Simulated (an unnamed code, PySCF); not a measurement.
C2H6F2Si, SMILES F[C@@H]([SiH2]F)C. Atoms are numbered in the order given.

```xyz
11

C     -1.9741     0.4937     0.5270
C     -0.8062     0.0977    -0.3611
F     -0.4384     1.1923    -1.1528
Si     0.7223    -0.4182     0.6262
F      1.8689    -0.9703    -0.3897
H     -2.3280    -0.3712     1.1104
H     -2.8101     0.8633    -0.0865
H     -1.6867     1.2937     1.2283
H     -1.1124    -0.7152    -1.0453
H      1.2619     0.7599     1.3523
H      0.3704    -1.5216     1.5613
```

The structure is a stationary point at ωB97X-D3(BJ)/def2-SVP. The structure was generated by enumeration; whether it is a known compound was not checked. Other conformers were not sampled.

Vertical ionisation energy (IE) and electron affinity (EA) in eV. Rows of orbital energies are one-electron estimates. Where ΔSCF, EOM or ADC give a negative EA the extra electron is unbound and the value depends on the basis.

```
level                                                                    IE     EA
--------------------------------------------------------------------  -----  -----
−ε(HOMO), −ε(LUMO), B3LYP/def2-TZVP (PySCF)                            8.31   0.23
−ε(HOMO), −ε(LUMO), PBE/def2-TZVP (PySCF)                              7.01   0.87
ΔSCF, PBE0/def2-TZVPD (unnamed code), final states of multiplicity 2 and 2  10.71  -1.05
ΔSCF, PBE/def2-TZVPD (unnamed code), final states of multiplicity 2 and 2   10.29  -0.87
```

Task: What vertical singlet–triplet gap does ΔSCF give with PBE0/def2-TZVPD (unnamed code) and with PBE/def2-TZVPD (unnamed code)? (An estimate is asked for; the answer gives what the named calculation found.)

Result: 6.67 and 6.12 eV (triplet above singlet where positive).
